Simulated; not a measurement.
Results of a calculation; reference values are marked as such.
All-electron atom: Pd34+ in [Ne] 3s2 (the NIST ground configuration). Level of theory: Dirac Kohn-Sham, B86b exchange with PBE correlation, spin-unpolarised, spherical densities, finite nucleus; Fermi nuclear charge, rms radius 4.5318 fm (a radial shooting solver on a logarithmic mesh with Libxc functionals).

Normalised radial functions P(r) = r R(r) (large component), r in bohr:

| r | 2p3/2 | 3s1/2 | 3p3/2 |
|---|---|---|---|
| 0.002097 | 0.0116 | 0.2308 | 0.0063 |
| 0.002603 | 0.0176 | 0.2759 | 0.0096 |
| 0.00323 | 0.0265 | 0.3278 | 0.0145 |
| 0.004042 | 0.0405 | 0.3886 | 0.0221 |
| 0.005016 | 0.0606 | 0.4531 | 0.0330 |
| 0.006225 | 0.0903 | 0.5215 | 0.0492 |
| 0.007726 | 0.1336 | 0.5901 | 0.0727 |
| 0.009666 | 0.1988 | 0.6552 | 0.1081 |
| 0.012 | 0.2888 | 0.7028 | 0.1568 |
| 0.01489 | 0.4142 | 0.7229 | 0.2244 |
| 0.01863 | 0.5923 | 0.6976 | 0.3197 |
| 0.02312 | 0.8202 | 0.6095 | 0.4403 |
| 0.02869 | 1.1094 | 0.4412 | 0.5904 |
| 0.03561 | 1.4579 | 0.1819 | 0.7652 |
| 0.04455 | 1.8644 | -0.1765 | 0.9555 |
| 0.05529 | 2.2609 | -0.5726 | 1.1143 |
| 0.06862 | 2.5995 | -0.9435 | 1.1962 |
| 0.08517 | 2.7998 | -1.1759 | 1.1322 |
| 0.1066 | 2.7779 | -1.1317 | 0.8387 |
| 0.1322 | 2.4937 | -0.7173 | 0.3018 |
| 0.1641 | 1.9832 | 0.0443 | -0.4374 |
| 0.2037 | 1.3593 | 0.9678 | -1.2209 |
| 0.2548 | 0.7567 | 1.7489 | -1.8197 |
| 0.3163 | 0.3412 | 2.0130 | -1.9645 |
| 0.3925 | 0.1159 | 1.7131 | -1.6392 |
| 0.4911 | 0.0261 | 1.0605 | -1.0221 |
| 0.6095 | 0.0040 | 0.4781 | -0.4736 |
| 0.7564 | 0.0003 | 0.1464 | -0.1518 |
| 0.9388 | 0.0000 | 0.0282 | -0.0311 |

2p3/2: eigenvalue -5001.0 eV, 0 radial nodes, <r> = 0.120 bohr, 90 % of the charge inside 0.193 bohr. 3s1/2: eigenvalue -2151.2 eV, 2 radial nodes at r = 0.0401, 0.162 bohr, <r> = 0.329 bohr, 90 % of the charge inside 0.477 bohr. 3p3/2 (empty): eigenvalue -2030.6 eV, 1 radial node at r = 0.145 bohr, <r> = 0.321 bohr, 90 % of the charge inside 0.474 bohr.

The calculation behind this took 0.06 s (wall time) on one thread (processor not recorded).
